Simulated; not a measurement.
The numbers below are computed, except where a source is named.
Isoelectronic series with 12 electrons, all held in the configuration [Ne] 3s2, which need not be the ground one along the series. Level of theory: scalar-relativistic Kohn-Sham, BLYP, spin-unpolarised, spherical densities, point nucleus (a radial shooting solver on a logarithmic mesh with Libxc functionals). Total energies (hartree) and orbital eigenvalues (hartree):

ion    E (hartree)         3s         2p
Mg      -200.41792   -0.16804   -1.70997
Ca8+    -658.41595   -6.57049  -18.32169
Ni16+  -1393.84436  -20.37607  -51.27156
Kr24+  -2413.67831  -41.63100  -100.6049
Ru32+  -3728.25245  -70.59228  -166.6053
Te40+  -5351.59608  -107.6379  -249.6687
Nd48+   -7302.2436  -153.2841  -350.2955
Er56+   -9604.4987  -208.2229  -469.0938
Os64+  -12290.4081  -273.3831  -606.7844
Po72+  -15402.9515  -350.0294  -764.2081
U80+   -19001.4835  -439.9306  -942.3342

Cost: 11 timed runs behind this took 0.06 to 0.08 s of wall time each (median 0.07 s), on one thread (processor not recorded).
